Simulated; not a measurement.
The caesium ion Cs4+, 51 electrons, occupied as [Kr] 4d10 5s2 5p3 (the NIST ground configuration).

All-electron calculation, Dirac Kohn-Sham, BLYP, spin-unpolarised, spherical densities, finite nucleus; open shells fill j = l - 1/2 first; Fermi nuclear charge, rms radius 4.8041 fm. Program: a radial shooting solver on a logarithmic mesh with Libxc functionals.

Energy parts (eV):
total: -211890.97
kinetic: 225650.88
electron-nucleus: -513044.05
Hartree: 80727.79
exchange-correlation: -5225.59

Orbitals (lengths in bohr, moments of r in powers of bohr):
1s1/2: occ. 2; eigenvalue (eV) -35817.57; <r^4> 2.246e-06; <r> 0.02611; <r^2> 0.0009250
2s1/2: occ. 2; eigenvalue (eV) -5653.142; <r^4> 0.0003768; <r> 0.1117; <r^2> 0.01477
2p1/2: occ. 2; eigenvalue (eV) -5321.578; <r^4> 0.0002390; <r> 0.09402; <r^2> 0.01088
2p3/2: occ. 4; eigenvalue (eV) -4969.135; <r^4> 0.0002912; <r> 0.09991; <r^2> 0.01216
3s1/2: occ. 2; eigenvalue (eV) -1209.333; <r^4> 0.01585; <r> 0.2987; <r^2> 0.1021
3p1/2: occ. 2; eigenvalue (eV) -1070.745; <r^4> 0.01496; <r> 0.2887; <r^2> 0.09687
3p3/2: occ. 4; eigenvalue (eV) -1003.211; <r^4> 0.01739; <r> 0.3005; <r^2> 0.1047
3d3/2: occ. 4; eigenvalue (eV) -759.4707; <r^4> 0.01379; <r> 0.2713; <r^2> 0.08708
3d5/2: occ. 6; eigenvalue (eV) -745.1289; <r^4> 0.01446; <r> 0.2751; <r^2> 0.08934
4s1/2: occ. 2; eigenvalue (eV) -262.7146; <r^4> 0.4328; <r> 0.6941; <r^2> 0.5440
4p1/2: occ. 2; eigenvalue (eV) -212.9391; <r^4> 0.5234; <r> 0.7196; <r^2> 0.5894
4p3/2: occ. 4; eigenvalue (eV) -199.0931; <r^4> 0.6073; <r> 0.7470; <r^2> 0.6349
4d3/2: occ. 4; eigenvalue (eV) -118.0444; <r^4> 1.039; <r> 0.8263; <r^2> 0.7937
4d5/2: occ. 6; eigenvalue (eV) -115.7340; <r^4> 1.090; <r> 0.8364; <r^2> 0.8130
5s1/2: occ. 2; eigenvalue (eV) -65.6185; <r^4> 13.00; <r> 1.641; <r^2> 3.009
5p1/2: occ. 2; eigenvalue (eV) -52.0795; <r^4> 20.07; <r> 1.817; <r^2> 3.707
5p3/2: occ. 1; eigenvalue (eV) -49.9128; <r^4> 22.94; <r> 1.881; <r^2> 3.969

The highest occupied level is 5p3/2 at -49.913 eV. The electron density at the nucleus is 2.964e+05 e/bohr^3.

Timing: the calculation behind this took 0.16 s on one thread (processor not recorded).
